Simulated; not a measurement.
Input (X2C-CCSD(T)/cc-pVTZ-DK):

Input:
```yaml
crystal:
  periodic: [false, false, false]
  atoms:
    - {symbol: C, position_ang: [-1.91608611, 0.12897384, -0.02406549]}
    - {symbol: C, position_ang: [-0.50380251, 0.39037886, 0.45132899]}
    - {symbol: C, position_ang: [0.44953672, -0.23011568, -0.25094355]}
    - {symbol: C, position_ang: [1.93122570, -0.12686495, 0.02827151]}
    - {symbol: H, position_ang: [-1.99758564, -0.55324551, -0.90801092]}
    - {symbol: H, position_ang: [-2.42411750, 1.06593423, -0.29487500]}
    - {symbol: H, position_ang: [-2.53012608, -0.30912531, 0.77615479]}
    - {symbol: H, position_ang: [0.21165144, -0.88898661, -1.12039148]}
    - {symbol: H, position_ang: [2.08760298, 0.53074106, 0.88802795]}
    - {symbol: H, position_ang: [2.49710396, 0.28338008, -0.82412359]}
    - {symbol: H, position_ang: [2.39022800, -1.10293036, 0.25566948]}
basis:
  gaussian:
    orbitals: cc-pVTZ-DK
total_charge: -1
magnetization: {spin_polarized: false}
correlation: {method: ccsd_t, electrons: outside_noble_gas}
```

End of the output:

```
second order -18.95396175 eV of doubles, -0.00000000 eV of singles
coupled cluster: 2.22 GiB planned
cycle   1  -19.40071109 eV  change   -4.5e-1 eV  update   9.9e-2
cycle   2  -19.89965320 eV  change   -5.0e-1 eV  update   3.0e-2
cycle   3  -20.00437576 eV  change   -1.0e-1 eV  update   1.7e-2
cycle   4  -19.99786730 eV  change    6.5e-3 eV  update   6.0e-3
cycle   5  -19.99653477 eV  change    1.3e-3 eV  update   3.7e-3
cycle   6  -19.99691493 eV  change   -3.8e-4 eV  update   1.3e-3
cycle   7  -19.99643636 eV  change    4.8e-4 eV  update   4.9e-4
cycle   8  -19.99639839 eV  change    3.8e-5 eV  update   1.7e-4
cycle   9  -19.99643393 eV  change   -3.6e-5 eV  update   6.4e-5
cycle  10  -19.99641301 eV  change    2.1e-5 eV  update   2.5e-5
perturbative correction -0.90978923 eV, -0.0334341374 hartree
Total energy: -4253.52072455 eV, -156.3140034872 hartree
Relativity: scalar
```
